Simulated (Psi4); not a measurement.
Someone meant to run HF/cc-pVDZ run with Psi4 on sulfur tetrafluoride (F4S), singlet, geometry from GFN2-xTB.

Here is a job for Psi4.
```
memory 2 GB

molecule mol {
0 1
  F    -0.233516    1.370498   -0.188413
  S    -0.235038   -0.190883    0.227889
  F    -1.194950   -0.513298   -1.127024
  F     0.795612    0.188980    1.514217
  F     1.050699   -0.706832   -0.603916
}

set basis cc-pvdz
set reference rhf
set docc [27, 1]

energy('scf')
print_variables()
```

Output, abridged:

```
   => Loading Basis Set <=

    Name: CC-PVDZ
    Role: ORBITAL
    Keyword: BASIS

Traceback (most recent call last):
  File "psi4", line 375, in <module>
  File "<string>", line 27, in <module>
  File "site-packages/psi4/driver/driver.py", line 533, in energy
  File "site-packages/psi4/driver/procrouting/proc.py", line 2760, in run_scf
  File "site-packages/psi4/driver/procrouting/proc.py", line 1939, in scf_helper
  File "site-packages/psi4/driver/procrouting/proc.py", line 1438, in scf_wavefunction_factory

RuntimeError:
Fatal Error: Input DOCC array has the wrong dimensions
The most recent 5 function calls were:

psi::PsiException::PsiException(std::__cxx11::basic_string<char, std::char_traits<char>, std::allocator<char> >, char const*, int)

Printing out the relevant lines from the Psithon --> Python processed input file:
    ""","mol")
    core.IO.set_default_namespace("mol")
    core.set_global_option("BASIS", "cc-pvdz")
    core.set_global_option("REFERENCE", "rhf")
    core.set_global_option("DOCC", [27, 1])
--> energy('scf')
    print_variables()

!----------------------------------------------------------------------------------!
!                                                                                  !
! Fatal Error: Input DOCC array has the wrong dimensions                           !
! The most recent 5 function calls were:                                           !
! psi::PsiException::PsiException(std::__cxx11::basic_string<char,                 !
!     std::char_traits<char>, std::allocator<char> >, char const*, int)            !
!                                                                                  !
!----------------------------------------------------------------------------------!
```

### Question
Find the mistake and give the fix.

### Answer
docc doesn't fit the electrons and irreps. The program stops before any SCF cycle: `Fatal Error: Input DOCC array has the wrong dimensions`. Mend: drop docc.
```diff
 set reference rhf
-set docc [27, 1]
```
The mended run converges to -795.14923 Eh.
